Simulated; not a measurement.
Polarisabilities and homonuclear dispersion coefficients (atomic units). Level of theory: scalar-relativistic Kohn-Sham, LDA (Slater exchange, Perdew-Wang correlation), spin-polarised, spherical densities, finite nucleus; open shells are filled with parallel spins first (spin-orbit coupling, left out, can overturn this in heavy ions); Fermi nuclear charge, rms radius of each element as measured or else 0.836 A^(1/3) + 0.57 fm (a radial shooting solver on a logarithmic mesh with Libxc functionals). Response by self-consistent Sternheimer equations with the Hartree and adiabatic LDA kernel, the relativistic mass of each level held fixed and spin-orbit coupling left out. For heavy and open-shell atoms this level of theory can miss by tens of per cent. "Uncoupled" leaves out the induced potential. Quadrupole and octupole values are given only where no p, d or f shell is open.

| species | configuration | alpha1 (bohr^3) | alpha1, uncoupled | alpha2 (bohr^5) | alpha3 (bohr^7) | C6 | C8 | recommended alpha1 |
|---|---|---|---|---|---|---|---|---|
| Al | [Ne] 3s2 3p1 | 65.84 | 95.87 | - | - | 578.9 | - | 57.8 +/- 1 |
| Te | [Kr] 4d10 5s2 5p4 | 40.70 | 64.17 | - | - | 447.5 | - | 38 +/- 4 |
| Al3+ | [Ne] | 0.2831 | 0.3187 | 0.2435 | 0.3600 | 0.2651 | 1.171 | - |
| Pu+ | [Rn] 5f6 7s1 | 60.44 | 123.9 | - | - | - | - | - |
| N+ | [He] 2s2 2p2 | 3.884 | 5.555 | - | - | 8.402 | - | - |
| Fr+ | [Rn] | 20.50 | 34.85 | 126.1 | 1599 | 211.9 | 6821 | - |
| Pm | [Xe] 4f5 6s2 | 181.3 | 359.4 | - | - | 2938 | - | 200 +/- 20 |
| Cm | [Rn] 5f7 6d1 7s2 | 127.2 | 245.2 | - | - | 1908 | - | 144 +/- 25 |
| Tb3+ | [Xe] 4f8 | 5.607 | 10.73 | - | - | 30.63 | - | - |
| Au+ | [Xe] 4f14 5d10 | 14.24 | 24.77 | 140.5 | 753.6 | 106.7 | 2707 | - |

Recommended values: Schwerdtfeger and Nagle, table of static dipole polarisabilities (2023 update), measured or computed.

Time and hardware: 10 timed runs behind this took 0.17 to 2.6 s of wall time each (median 1.3 s), on one thread (processor not recorded).
